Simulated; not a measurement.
## Nudged elastic band run: AlBrH₃N

Input file:

```yaml
crystal:
  periodic: [false, false, false]
  atoms:
    - { symbol: "N", position_ang: [-0.540941, 0.312709, -0.788447] }
    - { symbol: Al, position_ang: [0.368436, -0.089836, 0.667051] }
    - { symbol: Br, position_ang: [1.483842, -2.057695, 0.696011] }
    - { symbol: H, position_ang: [-1.07689, 1.164467, -0.914873] }
    - { symbol: H, position_ang: [-0.605109, -0.268556, -1.616908] }
    - { symbol: H, position_ang: [0.412761, 0.874911, 1.910967] }
basis:
  gaussian: { orbitals: def2-SVP }
hamiltonian:
  xc: pbe0
neb:
  order_check: false
  images: 5
  f_tol: 0.5
  max_iterations: 60
  initial_path: idpp
  final_atoms:
    - { symbol: "N", position_ang: [-0.54050601, 0.31238803, -0.78785036] }
    - { symbol: Al, position_ang: [0.36898239, -0.09074606, 0.66737374] }
    - { symbol: Br, position_ang: [1.48396346, -2.05894781, 0.69456524] }
    - { symbol: H, position_ang: [-0.60528986, -0.26802541, -1.61700661] }
    - { symbol: H, position_ang: [-1.07621615, 1.16462906, -0.91302337] }
    - { symbol: H, position_ang: [0.41116517, 0.87670219, 1.90974235] }
```

Command:

```bash
$ dft run input.yaml --threads 1 --pin off --max-ram 2048MiB --backend cpu --events-out ev --progress --plain --runs-dir out
```

Output, in part (warnings, iteration lines, the closing report on the highest movable image, with atoms numbered from 0):

```
NEB end point (image 0): max|allowed force component| = 4.551e-3 eV/Å (the criterion of neb.relax_end_points is 1.000e-1)
NEB end point (image 6): max|allowed force component| = 5.150e-3 eV/Å (the criterion of neb.relax_end_points is 1.000e-1)
NEB iter   1: max|band force component| = 6.838e-1 eV/Å  barrier→ = 0.4394 eV  barrier← = 0.4394 eV  Δτ_max = 0.1164 Å  (167 SCF iters)
NEB iter   2: max|band force component| = 3.449e-1 eV/Å  barrier→ = 0.4016 eV  barrier← = 0.4016 eV  CI = image 3  Δτ_max = 0.0000 Å  (256 SCF iters)
Total energy: -78159.75240791 eV, -2872.3179224078 hartree
Atom 0 at    -0.713301     0.371016    -0.688481 Å, force    -0.206800    -0.238855    -0.015485 eV/Å
Atom 1 at     0.397387    -0.081948     0.621201 Å, force     0.066395     0.096517     0.141024 eV/Å
Atom 2 at     2.245661    -1.350860     0.298984 Å, force     0.042269    -0.016741    -0.068551 eV/Å
Atom 3 at    -0.658783     1.067373    -1.420546 Å, force     0.167581     0.077134     0.029994 eV/Å
Atom 4 at    -1.365132    -0.349531    -0.990836 Å, force    -0.056125     0.050616    -0.069177 eV/Å
Atom 5 at     0.136267     0.279951     2.133480 Å, force    -0.013321     0.031328    -0.017805 eV/Å
Dipole moment:    -0.351653     0.173866    -0.260620 e Å
```

The run converged. The threshold of 0.5 eV/Å is loose, so the images may lie well off the minimum-energy path. The order of the stationary point at the top wasn't checked.

Final band (atoms are numbered from 1 in the order of the input):

```json
{"image": "0", "path coordinate (Å)": "0.00", "energy (eV)": "0.00", "dihedral H5–N1–Al2–Br3 (°)": "0"}
{"image": "1", "path coordinate (Å)": "0.55", "energy (eV)": "0.10", "dihedral H5–N1–Al2–Br3 (°)": "22"}
{"image": "2", "path coordinate (Å)": "1.11", "energy (eV)": "0.30", "dihedral H5–N1–Al2–Br3 (°)": "48"}
{"image": "3", "path coordinate (Å)": "1.66", "energy (eV)": "0.40", "dihedral H5–N1–Al2–Br3 (°)": "78"}
{"image": "4", "path coordinate (Å)": "2.22", "energy (eV)": "0.30", "dihedral H5–N1–Al2–Br3 (°)": "109"}
{"image": "5", "path coordinate (Å)": "2.77", "energy (eV)": "0.10", "dihedral H5–N1–Al2–Br3 (°)": "142"}
{"image": "6", "path coordinate (Å)": "3.32", "energy (eV)": "0.00", "dihedral H5–N1–Al2–Br3 (°)": "-180"}
```

Time of the run: 25 s on 1 thread of Intel(R) Xeon(R) 6975P-C (Granite Rapids), on a shared host, peak memory 0.26 GiB.
